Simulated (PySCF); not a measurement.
# Core-level binding energies of `BN(C)C`

Compound: C₂H₈BN.
Numbering: `[BH2:1][N:2]([CH3:3])[CH3:4]`

Method: delta-SCF UKS SCAN, pcX-2 on the ionised atom, pcseg-1 elsewhere, spin-free X2C in PySCF 2.14.0. Vertical ΔSCF values, vacuum level as zero.

Problem. List the computed XPS lines with their assignment.

Solution. 
```tsv
atom(s)	environment	level	binding energy (eV)	count
B1	three-coordinate boron	B 1s	194.92	1
C3/C4	N-methyl carbon	C 1s	291.71	2
N2	boron-bound nitrogen	N 1s	405.18	1
```

Problem. Which effective nuclear charge Zeff reproduces each element's mean 1s value in the hydrogen-like formula E = 13.606 eV × Zeff²?

Solution. B (Z = 5): mean 194.9 eV, Zeff = 3.79, Z − Zeff = 1.21; C (Z = 6): mean 291.7 eV, Zeff = 4.63, Z − Zeff = 1.37; N (Z = 7): mean 405.2 eV, Zeff = 5.46, Z − Zeff = 1.54. Means run over the listed sites, weighted by atom count.

Atoms equivalent by their bonding share one computed value, that of the first of them. The unrestricted hole states depart most from a pure doublet (⟨S²⟩ = 0.75; over 0.85 named) for B 1s of B1 (0.96), which makes this value less certain. Geometry: PBE0-D3(BJ)/def2-SVP; no solvent, vibrations or thermal averaging.

The run took 21 s of wall time on Intel Xeon at 2.70 GHz, one thread, shared host, and the process peaked at 0.46 GiB of memory.
